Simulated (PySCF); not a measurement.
**Polonium: a sound run and one with changed settings**

Sound run: Po²⁺ [Xe] 4f14 5d10 6s2 6p2, Po³⁺ [Xe] 4f14 5d10 6s2 6p1. Calculation: PySCF 2.14, in def2-TZVP with the def2 core potential (60 electrons); scalar relativity through the core potential. The sound run starts from symmetry-adapted Hartree-Fock orbitals and uses a fine grid where one is needed.

Changed run: 14 angular points. This setting is unsound on purpose.

```tsv
species	method	sound run (hartree)	changed run (hartree)	converged
Po²⁺	UHF	-235.81669	-235.81669	yes
Po²⁺	M06-L	-236.96171	-236.96500	yes
Po²⁺	PBE	-236.85071	-236.85146	yes
Po³⁺	UHF	-234.87578	-234.87578	yes
Po³⁺	M06-L	-236.02142	-236.02134	yes
Po³⁺	PBE	-235.89085	-235.89086	yes
```

Ionisation energy of Po²⁺:

```
method  sound run (eV)  changed run (eV)
   UHF          25.603            25.603
 M06-L          25.587            25.678
   PBE          26.119            26.139
```

A coarse angular grid integrates products of high-l functions wrongly, so density functionals can shift, and the SCF can exploit the error; Hartree-Fock and MP2 need no grid.

For comparison, NIST gives 27.3 ± 0.7 eV between the lowest levels.

Timing: 16 of the runs behind this (PySCF) needed 0.05 to 2.9 s of wall time each (median 0.29 s), on one thread of Arm Neoverse N1. The hosts were shared, so the times are rough. Work shared with other runs, such as the integrals, isn't counted.
